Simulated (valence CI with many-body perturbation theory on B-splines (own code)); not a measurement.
Values are calculated unless marked as measured or tabulated.
**Ds103+: what the settings do**

Method: valence CI with perturbative core correlation (CI+MBPT): five valence electrons over a frozen Dirac-Fock core [He], radial functions for each j: 6 s, 6 p, 5 d, 3 f, 1 g, with the one-electron correlation potential Σ1, the two-electron term Σ2, the three-electron term Σ3, Breit, model QED; selected CI, second order for the rest, scaled by the run's own slope (own B-spline code, finite nucleus).

The last digits are not significant, and no measured levels were compared; by estimate large intervals hold to a few tenths of a per cent, small ones and those within an open d or f shell to about a per cent. Among the levels kept, up to 2400 cm⁻¹ of a level comes from second order outside the variational space, and about a tenth of that is noise between levels of different J, which matters for small intervals.

The reference run has the lowest level (2s^2 2p1/2^2 2p3/2) J=3/2 and an ionisation energy of 39060.4 eV. Its largest variational space holds 10000 state functions.

Levels are named by their leading jj configuration (3d3/2^4 stands for four electrons in 3d with j = 3/2), which in mixed levels can hold well under half, so a name can repeat and another be missing. Letters in brackets count levels of one name in rising energy.

Changed runs:
A. shift of the energy in Σ1 (hartree) 0 → -97.2; scale of Σ1 1 → 1.1
B. QED terms on → off
C. logarithmic knot step 0.27 → 0.2
D. start configuration 2s2 2p3 → 2s5 (bad on purpose)

Excitation energies of the reference run in Ry, and shifts in cm⁻¹:

| Level | Reference | A | B | C |
| --- | --- | --- | --- | --- |
| (2s^2 2p1/2 2p3/2^2) J=3/2 | 738.9 | +694 | +31203 | -29 |
| (2s^2 2p1/2 2p3/2^2) J=5/2 | 739.8 | +694 | +31011 | -29 |
| (2s^2 2p1/2 2p3/2^2) J=1/2 | 748.0 | +695 | +31766 | -30 |
| (2s 2p1/2^2 2p3/2^2) J=5/2 | 784.7 | -19 | +638514 | -40 |
| (2s 2p1/2^2 2p3/2^2) J=1/2 | 799.2 | -18 | +639669 | -41 |
| (2s 2p1/2^2 2p3/2^2) J=3/2 | 799.4 | -18 | +639803 | -41 |
| (2s^2 2p1/2^2 3s) J=1/2 | 1357.8 | +143 | -78402 | +11 |
| (2s^2 2p1/2^2 3p1/2) J=1/2 | 1371.7 | -30 | +102481 | +8.6 |
| (2s^2 2p3/2^3) J=3/2 | 1491.8 | +1389 | +70069 | -58 |
| (2s 2p1/2 2p3/2^3) J=3/2 [a] | 1529.6 | +678 | +673802 | -64 |
| (2s 2p1/2 2p3/2^3) J=5/2 | 1532.3 | +677 | +673073 | -68 |
| (2s 2p1/2 2p3/2^3) J=3/2 [b] | 1543.0 | +678 | +674352 | -67 |
| Ionisation energy (eV) | 39060.4 | +0.024 | +17.0 | -0.0002 |

Run D: It gave no result: a shell was given more electrons than it holds. The program said: "a valence shell holds more than 4l+2 electrons".

Time and hardware: 4 of the runs behind this needed 7.3 to 7.9 s of wall time each, on one thread of Arm Neoverse V2. The hosts were shared with other jobs.
